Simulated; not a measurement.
Reactions of CH$_{6}$BN, SMILES `BNC`.

Program: an electronic-structure code. Geometries: PBE0-D4/def2-TZVP. ΔE: electronic, gas phase. CCSD(T)/CBS is the MP2 limit (def2-TZVPP, def2-QZVPP) plus CCSD(T) − MP2 in def2-TZVPP, frozen cores. This one scheme is used for every species. Functionals use def2-TZVPP. No spin–orbit coupling; open shells (•) take unrestricted orbitals. def2 core potentials past Kr. For As, Br, Ga, Ge, Mg, Te outer-core shells are correlated without core-valence functions, which leaves a few kJ/mol of doubt a bond. Scalar relativity is left out up to krypton. Each species was taken in one conformer, which may not be the lowest. Close contacts that the SMILES don't draw, and that count in the energies: Al···F 1.96 Å in `F[CH](F)[AlH2]`; H···B 1.36 Å in `B[As](C)[SiH3]`.

| reaction | CCSD(T)/CBS(def2) (kJ/mol) |
| --- | --- |
| `BNC` + `[NH2][Mg][Br]` → `CNBBr` + `[NH2][MgH]` | 130 |
| `BNC` + `C[SiH](O)F` → `BO[SiH](C)F` + CH₃NH₂ | ? |
| `BNC` + `OC[S][GeH3]` → `BSCO` + `C[NH][GeH3]` | ? |
| `BNC` + `C[CH2][GaH][CH3]` → `CCBNC` + `[CH3][GaH2]` | -10 |
| `BNC` + `F[CH](F)[AlH2]` → `BC(F)F` + `C[NH][AlH2]` | 49 |
| `BNC` + `C[AsH][SiH3]` → `B[As](C)[SiH3]` + CH₃NH₂ | 113 |
| `BNC` + `[SiH3]`• → `B[N]C`• + SiH₄ | 82 |
| `BNC` + `BNC[TeH]` → `BNB` + `CNC[TeH]` | 53 |
| `BNC` + `CO[SiH2]N` → `BN[SiH2]OC` + CH₃NH₂ | 24 |
| `BNC` + `[OH]`• → `B[N]C`• + H₂O | ? |

**Question.** Fill in the missing values. (Estimate.)

**Answer.** Computed: `BNC` + `C[SiH](O)F` → `BO[SiH](C)F` + CH₃NH₂: +21.0 kJ/mol; `BNC` + `OC[S][GeH3]` → `BSCO` + `C[NH][GeH3]`: +95.5 kJ/mol; `BNC` + `[OH]`• → `B[N]C`• + H₂O: -41.1 kJ/mol.

Largest T1 diagnostic: 0.024, for `B[N]C`•.

Wall-clock times of runs on species here (2 to 15 atoms): PBE0-D4/def2-TZVPP single point (28 runs), 0.2 to 4 s each; PBE0-D4/def2-TZVP vibrational analysis (21 runs), 0.8 s to 2.8 min each. They ran on 2 to 4 threads of various AMD EPYC, Arm Neoverse and Intel Xeon processors (where recorded). Some hosts were shared, so the times are rough. The program was a development build.
